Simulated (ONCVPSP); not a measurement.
# Building the ONCV potential for americium (PBEsol, fully relativistic).

ONCVPSP 4.0.1 input, shortened (lines: element, Z, core and valence counts, functional; n l f; lmax; l rc ep ncon nbas qcut; lloc lpopt rc5 dvloc0; l nproj debl; icmod fcfact rcfact), PBEsol, fully relativistic:

```
  Am 95.00   14    4  -116133      upf
    1    0    2.00
    2    0    2.00
    2    1    6.00
    3    0    2.00
    3    1    6.00
    3    2   10.00
    4    0    2.00
    4    1    6.00
    4    2   10.00
    4    3   14.00
    5    0    2.00
    5    1    6.00
    5    2   10.00
    5    3    6.00
    6    0    2.00
    6    1    6.00
    6    2    2.00
    7    0    1.00
    2
    0    2.50    0.00    4    8    5.90
    1    2.15    0.00    4    7    6.10
    2    4.00    0.00    5   10    3.50
    4    5    1.35   -1.00
    0    2    3.40
    1    2    3.10
    2    2    2.10
    1    0.25    0.00
```

Open shells are filled in proportion to 2j + 1.

Results:

```
Cutoffs needed             : 13 Ha and 16 Ha (the cutoffs (Ha) at which the residual kinetic energy of the hardest occupied pseudo-wave falls to 1 and 0.1 mHa per electron)
Ghost test                 : ghosts flagged at negative energy: s at -82.9 eV, d5/2 at -83.5 eV; GHOST(+) flagged for d3/2 at 26.1 eV, p3/2 at 70.1 eV, p1/2 at 114.9 eV; a true bound ghost makes a file unfit for plane-wave use
Configuration tests        : 1 of 4 tests not solved or not reliable
rms error of d²Exc/dni dnj : 8.93 mHa without and 4.81 mHa with the model core
```

Generation and tests took about 9.9 s on one core of a shared server CPU.
